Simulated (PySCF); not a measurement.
## Ra⁴⁵⁺: ionisation energy

Ra⁴⁵⁺ [Kr] 4d7 [4d3/2^4 4d5/2^3, M_J = 9/2] → Ra⁴⁶⁺ [Kr] 4d6 [4d3/2^4 4d5/2^2, M_J = 4], as a difference of total energies. Calculation: PySCF 2.14, in an even-tempered Gaussian basis (16 s from 6 bohr⁻², ratio 2.8; 14 p from 7.8 bohr⁻², ratio 2.8; 9 d from 7.8 bohr⁻², ratio 2.8; 3 f from 33 bohr⁻², ratio 3); the two-component X2C-1e Hamiltonian. Correlated levels: [Ar] 3d10 frozen; the 90 highest virtual spinors dropped. "Screened" scales the spin-orbit matrix elements by Boettger's factors to mimic the two-electron term; Breit and QED terms are absent.

```json
{"method": "GHF (spin-free)", "ionisation energy (eV)": "2422.4"}
{"method": "GMP2 (spin-free)", "ionisation energy (eV)": "2422.8"}
{"method": "GHF (screened spin-orbit)", "ionisation energy (eV)": "2408.9"}
{"method": "GMP2 (screened spin-orbit)", "ionisation energy (eV)": "2408.7"}
```

Breit and QED terms and the two-electron picture change are absent.

The spin-free rows relax to the high-spin LS determinant and lack the spin-orbit shift.

The labels give the starting determinants; with spin-orbit coupling the two ends relaxed to ⟨J²⟩ = 24.75, ⟨L²⟩ = 16.33, ⟨S²⟩ = 2.61 and ⟨J²⟩ = 20.00, ⟨L²⟩ = 13.37, ⟨S²⟩ = 2.91.

For comparison: 2409 ± 4 eV (theoretical estimate listed by NIST; NIST Atomic Spectra Database, ionization energies).
